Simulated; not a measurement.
Relaxation of [W(O)2(OH)2]+ (intended: bonds 2 H–O, 4 O–W; torsions set: O4-W1-O6-H7 = -60 deg, O6-W1-O4-H5 = 120 deg). Method: PBE0/def2-TZVP with def2 ECPs, unrestricted as run.

Input:
```yaml
crystal:
  periodic: [false, false, false]
  atoms:
    - { symbol: W, position_ang: [0.4856, -0.0161, 0.1311] }
    - { symbol: O, position_ang: [1.6003, 0.7804, -0.8671] }
    - { symbol: O, position_ang: [1.2833, -0.8179, 1.3938] }
    - { symbol: O, position_ang: [-0.4681, -1.2595, -0.88] }
    - { symbol: H, position_ang: [-0.8063, -1.8105, -1.5994] }
    - { symbol: O, position_ang: [-0.7111, 1.2192, 0.8489] }
    - { symbol: H, position_ang: [-1.3838, 1.9045, 0.9728] }
basis:
  gaussian: { orbitals: def2-TZVP }
hamiltonian:
  xc: pbe0
total_charge: 1
magnetization:
  spin_polarized: true
  initial_magnetization: 1
relax:
  f_tol: 0.004
  max_steps: 150
  escape_saddle: false
```

Output:

```
[...]
these checks for a lower state are left out or cut short: starts, cluster_reference, orbital_swaps, neighbouring_geometries, increment
integrals: 0.09 GiB planned
1092 factors; their error is unknown
mean field: 1.05 GiB planned
mean field -10035.96731651 eV, -368.8149962587 hartree, gradient 9.5e-6 eV, S^2 0.774323; 0 other end points of the search recorded, 0 dependent functions left out
the calculation of the forces begins
reference -10035.96734463 eV, -368.8149972923 hartree; 24, 23 occupied and 152, 153 virtual orbitals, 1092 factors
relax step   7: F+E_penalty+E_count = -10035.96731651 eV  Δ(F+E_penalty+E_count) = -2.171e-2 eV  max|allowed force component| = 5.686e-1 eV/Å  Δτ_max = 0.1157 Å  (78 SCF iters, accepted)
these checks for a lower state are left out or cut short: starts, cluster_reference, orbital_swaps, neighbouring_geometries, increment
integrals: 0.09 GiB planned
1092 factors; their error is unknown
mean field: 1.05 GiB planned
mean field -10035.97941946 eV, -368.8154410341 hartree, gradient 1.1e-5 eV, S^2 0.780635; 0 other end points of the search recorded, 0 dependent functions left out
the calculation of the forces begins
reference -10035.97944757 eV, -368.8154420670 hartree; 24, 23 occupied and 152, 153 virtual orbitals, 1092 factors
relax step   8: F+E_penalty+E_count = -10035.97941946 eV  Δ(F+E_penalty+E_count) = -1.210e-2 eV  max|allowed force component| = 3.073e-1 eV/Å  Δτ_max = 0.0209 Å  (75 SCF iters, accepted)
these checks for a lower state are left out or cut short: starts, cluster_reference, orbital_swaps, neighbouring_geometries, increment
integrals: 0.09 GiB planned
1092 factors; their error is unknown
mean field: 1.05 GiB planned
mean field evaluation 128: about -10035.9878 eV, gradient 3.8e-5 eV
mean field -10035.98780169 eV, -368.8157490751 hartree, gradient 1.2e-5 eV, S^2 0.779275; 0 other end points of the search recorded, 0 dependent functions left out
the calculation of the forces begins
reference -10035.98782974 eV, -368.8157501059 hartree; 24, 23 occupied and 152, 153 virtual orbitals, 1092 factors
relax step   9: F+E_penalty+E_count = -10035.98780169 eV  Δ(F+E_penalty+E_count) = -8.382e-3 eV  max|allowed force component| = 2.178e-1 eV/Å  Δτ_max = 0.0319 Å  (77 SCF iters, accepted)
these checks for a lower state are left out or cut short: starts, cluster_reference, orbital_swaps, neighbouring_geometries, increment
integrals: 0.09 GiB planned
1092 factors; their error is unknown
mean field: 1.05 GiB planned
mean field -10035.99124281 eV, -368.8158755339 hartree, gradient 6.4e-6 eV, S^2 0.776804; 0 other end points of the search recorded, 0 dependent functions left out
the calculation of the forces begins
reference -10035.99127086 eV, -368.8158765650 hartree; 24, 23 occupied and 152, 153 virtual orbitals, 1092 factors
relax step  10: F+E_penalty+E_count = -10035.99124281 eV  Δ(F+E_penalty+E_count) = -3.441e-3 eV  max|allowed force component| = 2.801e-1 eV/Å  Δτ_max = 0.0636 Å  (86 SCF iters, accepted)
these checks for a lower state are left out or cut short: starts, cluster_reference, orbital_swaps, neighbouring_geometries, increment
integrals: 0.09 GiB planned
1092 factors; their error is unknown
mean field: 1.05 GiB planned
mean field -10035.99280195 eV, -368.8159328314 hartree, gradient 7.6e-6 eV, S^2 0.777962; 0 other end points of the search recorded, 0 dependent functions left out
the calculation of the forces begins
reference -10035.99282998 eV, -368.8159338613 hartree; 24, 23 occupied and 152, 153 virtual orbitals, 1092 factors
relax step  11: F+E_penalty+E_count = -10035.99280195 eV  Δ(F+E_penalty+E_count) = -1.559e-3 eV  max|allowed force component| = 2.746e-2 eV/Å  Δτ_max = 0.0132 Å  (77 SCF iters, accepted)
these checks for a lower state are left out or cut short: starts, cluster_reference, orbital_swaps, neighbouring_geometries, increment
integrals: 0.09 GiB planned
1092 factors; their error is unknown
mean field: 1.05 GiB planned
mean field -10035.99295665 eV, -368.8159385164 hartree, gradient 2.6e-5 eV, S^2 0.777574; 0 other end points of the search recorded, 0 dependent functions left out
the calculation of the forces begins
reference -10035.99298467 eV, -368.8159395463 hartree; 24, 23 occupied and 152, 153 virtual orbitals, 1092 factors
relax step  12: F+E_penalty+E_count = -10035.99295665 eV  Δ(F+E_penalty+E_count) = -1.547e-4 eV  max|allowed force component| = 3.627e-2 eV/Å  Δτ_max = 0.0058 Å  (69 SCF iters, accepted)
these checks for a lower state are left out or cut short: starts, cluster_reference, orbital_swaps, neighbouring_geometries, increment
integrals: 0.09 GiB planned
1092 factors; their error is unknown
mean field: 1.05 GiB planned
mean field evaluation 160: about -10035.9606 eV, gradient 2.3e-3 eV
mean field -10035.99300013 eV, -368.8159401145 hartree, gradient 2.4e-5 eV, S^2 0.777326; 0 other end points of the search recorded, 0 dependent functions left out
the calculation of the forces begins
reference -10035.99302816 eV, -368.8159411443 hartree; 24, 23 occupied and 152, 153 virtual orbitals, 1092 factors
relax step  13: F+E_penalty+E_count = -10035.99300013 eV  Δ(F+E_penalty+E_count) = -4.349e-5 eV  max|allowed force component| = 1.591e-2 eV/Å  Δτ_max = 0.0053 Å  (76 SCF iters, accepted)
these checks for a lower state are left out or cut short: starts, cluster_reference, orbital_swaps, neighbouring_geometries, increment
integrals: 0.09 GiB planned
1092 factors; their error is unknown
mean field: 1.05 GiB planned
mean field -10035.99301275 eV, -368.8159405783 hartree, gradient 2.3e-5 eV, S^2 0.777326; 0 other end points of the search recorded, 0 dependent functions left out
the calculation of the forces begins
reference -10035.99304078 eV, -368.8159416081 hartree; 24, 23 occupied and 152, 153 virtual orbitals, 1092 factors
relax step  14: F+E_penalty+E_count = -10035.99301275 eV  Δ(F+E_penalty+E_count) = -1.262e-5 eV  max|allowed force component| = 5.134e-3 eV/Å  Δτ_max = 0.0010 Å  (77 SCF iters, accepted)
these checks for a lower state are left out or cut short: starts, cluster_reference, orbital_swaps, neighbouring_geometries, increment
integrals: 0.09 GiB planned
1092 factors; their error is unknown
mean field: 1.05 GiB planned
mean field -10035.99302019 eV, -368.8159408517 hartree, gradient 2.2e-5 eV, S^2 0.777350; 0 other end points of the search recorded, 0 dependent functions left out
the calculation of the forces begins
reference -10035.99304822 eV, -368.8159418815 hartree; 24, 23 occupied and 152, 153 virtual orbitals, 1092 factors
relax step  15: F+E_penalty+E_count = -10035.99302019 eV  Δ(F+E_penalty+E_count) = -7.439e-6 eV  max|allowed force component| = 6.085e-3 eV/Å  Δτ_max = 0.0019 Å  (71 SCF iters, accepted)
these checks for a lower state are left out or cut short: starts, cluster_reference, orbital_swaps, neighbouring_geometries, increment
integrals: 0.09 GiB planned
1092 factors; their error is unknown
mean field: 1.05 GiB planned
mean field -10035.99302313 eV, -368.8159409596 hartree, gradient 2.5e-5 eV, S^2 0.777366; 0 other end points of the search recorded, 0 dependent functions left out
the calculation of the forces begins
reference -10035.99305115 eV, -368.8159419894 hartree; 24, 23 occupied and 152, 153 virtual orbitals, 1092 factors
relax step  16: F+E_penalty+E_count = -10035.99302313 eV  Δ(F+E_penalty+E_count) = -2.935e-6 eV  max|allowed force component| = 2.282e-3 eV/Å  Δτ_max = 0.0016 Å  (75 SCF iters, accepted)
integrals: 0.09 GiB planned
1092 factors; their error is unknown
mean field: 1.05 GiB planned
mean field evaluation 192: about -10035.9930 eV, gradient 1.5e-5 eV
mean field evaluation 224: about -10035.9930 eV, gradient 8.0e-5 eV
mean field -10035.99302313 eV, -368.8159409596 hartree, gradient 1.5e-5 eV, S^2 0.777366; 5 other end points of the search recorded, 0 dependent functions left out
the calculation of the forces begins
reference -10035.99305115 eV, -368.8159419894 hartree; 24, 23 occupied and 152, 153 virtual orbitals, 1092 factors
Total energy: -10035.99305115 eV, -368.8159419894 hartree
Atom 0 at     0.290145    -0.031888     0.101537 Å, force     0.001736     0.000921    -0.001217 eV/Å
Atom 1 at     1.464311     0.755536    -0.811581 Å, force    -0.002167    -0.001615     0.002281 eV/Å
Atom 2 at     1.363084    -0.777239     1.382876 Å, force     0.000147     0.000465    -0.000800 eV/Å
Atom 3 at    -0.573585    -1.310569    -0.850391 Å, force    -0.000032     0.000352     0.000360 eV/Å
Atom 4 at    -0.567649    -1.819686    -1.672024 Å, force     0.000104    -0.000012    -0.000164 eV/Å
Atom 5 at    -0.895763     1.125847     0.836728 Å, force     0.000011     0.000079    -0.000405 eV/Å
Atom 6 at    -1.080644     2.058099     1.012955 Å, force     0.000202    -0.000190    -0.000055 eV/Å
Dipole moment:    -0.482871     0.087709    -0.218881 e Å
```

Vibrations at the relaxed geometry, end of the output:

```
the calculation of the forces begins
reference -10035.99302925 eV, -368.8159411846 hartree; 24, 23 occupied and 152, 153 virtual orbitals, 1092 factors
Total energy: -10035.99303610 eV, -368.8159414364 hartree
Atom 0 at     0.290145    -0.031888     0.101537 Å, force     0.001071     0.001198    -0.001765 eV/Å
Atom 1 at     1.464311     0.755536    -0.811581 Å, force    -0.001907    -0.001687     0.002486 eV/Å
Atom 2 at     1.363084    -0.777239     1.382876 Å, force     0.000410     0.000462    -0.000661 eV/Å
Atom 3 at    -0.573585    -1.310569    -0.850391 Å, force     0.000008     0.000287     0.000445 eV/Å
Atom 4 at    -0.567649    -1.819686    -1.672024 Å, force     0.000088    -0.000023    -0.000147 eV/Å
Atom 5 at    -0.895763     1.125847     0.836728 Å, force     0.000122    -0.000037    -0.000322 eV/Å
Atom 6 at    -1.080644     2.058099     1.012955 Å, force     0.000207    -0.000200    -0.000037 eV/Å
Dipole moment:    -0.482871     0.087709    -0.218881 e Å
Vibrations: 196.95 205.66 225.23 225.50 245.69 350.32 353.55 439.49 457.81 639.74 848.35 854.71 1028.07 3807.06 3818.98 cm⁻¹, zero-point energy 0.849112 eV
```

Outcome: the intended bonds are there; minimum. Spin–orbit coupling is left out, which matters for heavy atoms. The multiplicity was held at 2; other spin states were not compared, and one may lie lower. <S²> = 0.78. Bonds are judged by distance (1.2 times the sum of covalent radii, 1.32 for bridging hydrogen, 1.5 where pieces are held stiffly; atoms across a flat four-ring of two O, N, S or halogen bridges, and doubly bridged s-block atoms, are not joined).
